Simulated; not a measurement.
Calculated with an electronic-structure code (gas phase, PBE0-D4/def2-TZVP geometries, no zero-point term in ΔE). CBS: MP2 limit from def2 TZ/QZ plus the TZ coupled-cluster correction, frozen cores. DFT in def2-TZVPP. Each species was taken in one conformer, which may not be the lowest.

Consider the substitution at a C–O bond: `[CH3][Al-]1([CH3])[O]C=CC=[O+]1` + CH₃NH₂ → `CN/C=C/C=O` + `[CH3][Al]([CH3])[OH]`.

```json
{"level": "LDA (SPW92)", "ΔE (kcal/mol)": "22.9", "difference from CCSD(T)/CBS": "-1.4"}
{"level": "PBE-D4", "ΔE (kcal/mol)": "22.1", "difference from CCSD(T)/CBS": "-2.2"}
{"level": "r2SCAN-D4", "ΔE (kcal/mol)": "25.1", "difference from CCSD(T)/CBS": "0.8"}
{"level": "B97M-V", "ΔE (kcal/mol)": "25.6", "difference from CCSD(T)/CBS": "1.3"}
{"level": "PBE0-D4", "ΔE (kcal/mol)": "24.4", "difference from CCSD(T)/CBS": "0.1"}
{"level": "BHLYP-D4", "ΔE (kcal/mol)": "27.1", "difference from CCSD(T)/CBS": "2.8"}
{"level": "B2PLYP", "ΔE (kcal/mol)": "22.8", "difference from CCSD(T)/CBS": "-1.5"}
{"level": "PBE-QIDH", "ΔE (kcal/mol)": "24.6", "difference from CCSD(T)/CBS": "0.3"}
{"level": "BLYP", "ΔE (kcal/mol)": "19.0", "difference from CCSD(T)/CBS": "-5.3"}
{"level": "BHLYP", "ΔE (kcal/mol)": "24.5", "difference from CCSD(T)/CBS": "0.2"}
{"level": "CAM-B3LYP", "ΔE (kcal/mol)": "23.4", "difference from CCSD(T)/CBS": "-0.9"}
{"level": "MP2/def2-SVP", "ΔE (kcal/mol)": "26.0", "difference from CCSD(T)/CBS": "1.7"}
{"level": "HF/def2-TZVPP", "ΔE (kcal/mol)": "26.6", "difference from CCSD(T)/CBS": "2.3"}
{"level": "MP2/def2-TZVPP", "ΔE (kcal/mol)": "22.9", "difference from CCSD(T)/CBS": "-1.4"}
{"level": "MP2/CBS(def2)", "ΔE (kcal/mol)": "22.4", "difference from CCSD(T)/CBS": "-1.9"}
{"level": "CCSD/CBS(def2)", "ΔE (kcal/mol)": "24.1", "difference from CCSD(T)/CBS": "-0.2"}
{"level": "CCSD(T)/CBS", "ΔE (kcal/mol)": "24.3", "difference from CCSD(T)/CBS": "0"}
```

Largest T1 diagnostic among the species: 0.016.

From PBE to PBE0 (25 % exact exchange), in def2-TZVPP and without D4, ΔE moves by +2.5 kcal/mol. Leaving LDA and LC-ωPBE aside and taking each functional with its dispersion term where it has one, the values spread over 5.0 kcal/mol, from PBE-D4 to BHLYP-D4. LDA lies +2.7 kcal/mol from PBE without D4. At CCSD(T), def2-SVP lies +3.3 kcal/mol from the extrapolated value and def2-TZVPP +0.5 kcal/mol.

CCSD(T)/CBS has its own doubt, a few kJ/mol and more with outer-core shells, so smaller differences from it don't rank the levels.

Wall times of runs on species here (7 to 17 atoms): PBE-D4/def2-TZVPP single point (4 runs), 1.1 to 5.5 s each on 2 to 4 threads, plus one NVIDIA H100 GPU for one of the runs; BHLYP-D4/def2-TZVPP single point (4 runs), 1.2 to 6.5 s each on 2 to 4 threads, plus one NVIDIA H100 GPU for one of the runs; B97M-V/def2-TZVPP single point (4 runs), 3.6 to 21 s each on 2 to 4 threads, plus one NVIDIA H100 GPU for one of the runs; PBE0-D4/def2-TZVP vibrational analysis (3 runs), 25 s to 4.7 min each on 2 to 4 threads. They ran on AMD EPYC 7R13 or Arm Neoverse V1 (where recorded). Some hosts and some GPUs were shared, so the times are rough. The program was a development build.
